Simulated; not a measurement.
Results of a calculation; reference values are marked as such.
Th39+, configuration [Ar] 3d10 4s2 4p5.75 4d10 4f5 5d0.25 (fractional occupations, a model configuration).

Level of theory: Dirac Kohn-Sham, PBE, spin-unpolarised, spherical densities, point nucleus; open shells fill j = l - 1/2 first (a radial shooting solver on a logarithmic mesh with Libxc functionals).

Energy parts (eV):
| part | energy |
|---|---|
| total | -698011.78 |
| kinetic | 851356.14 |
| electron-nucleus | -1715643.31 |
| Hartree | 177065.12 |
| exchange-correlation | -10789.73 |

Orbitals (lengths in bohr, moments of r in powers of bohr):
| orbital | occ. | eigenvalue (eV) | <1/r> | <r> |
|---|---|---|---|---|
| 1s1/2 | 2 | -111367.4 | 118.3 | 0.01408 |
| 2s1/2 | 2 | -21882.73 | 29.76 | 0.05841 |
| 2p1/2 | 2 | -21138.24 | 29.65 | 0.04745 |
| 2p3/2 | 4 | -17702.01 | 22.22 | 0.05740 |
| 3s1/2 | 2 | -6617.404 | 10.89 | 0.1514 |
| 3p1/2 | 2 | -6282.886 | 10.78 | 0.1424 |
| 3p3/2 | 4 | -5488.328 | 8.828 | 0.1600 |
| 3d3/2 | 4 | -4960.061 | 8.718 | 0.1382 |
| 3d5/2 | 6 | -4796.860 | 8.316 | 0.1434 |
| 4s1/2 | 2 | -2679.716 | 4.891 | 0.3179 |
| 4p1/2 | 2 | -2530.131 | 4.793 | 0.3148 |
| 4p3/2 | 3.75 | -2299.083 | 4.132 | 0.3444 |
| 4d3/2 | 4 | -2062.966 | 3.990 | 0.3352 |
| 4d5/2 | 6 | -2017.361 | 3.854 | 0.3435 |
| 4f5/2 | 5 | -1721.933 | 3.652 | 0.3179 |
| 4f7/2 | 0 | -1708.786 | 3.602 | 0.3216 |
| 5d3/2 | 0.25 | -1155.324 | 2.187 | 0.6322 |
| 5d5/2 | 0 | -1137.807 | 2.135 | 0.6428 |

The highest occupied level is 5d3/2 at -1155.3 eV. The configuration is held as typed, so some empty levels lie below it. The density falls to 0.001 e/bohr^3 at r = 1.18 bohr. Summed over all electrons, <r^2> = 3.456 bohr^2, which gives a Langevin (diamagnetic) susceptibility term of -2.74 x 10^-6 cm^3/mol.

Run time: the calculation behind this took 0.13 s of wall time on one thread (processor not recorded).
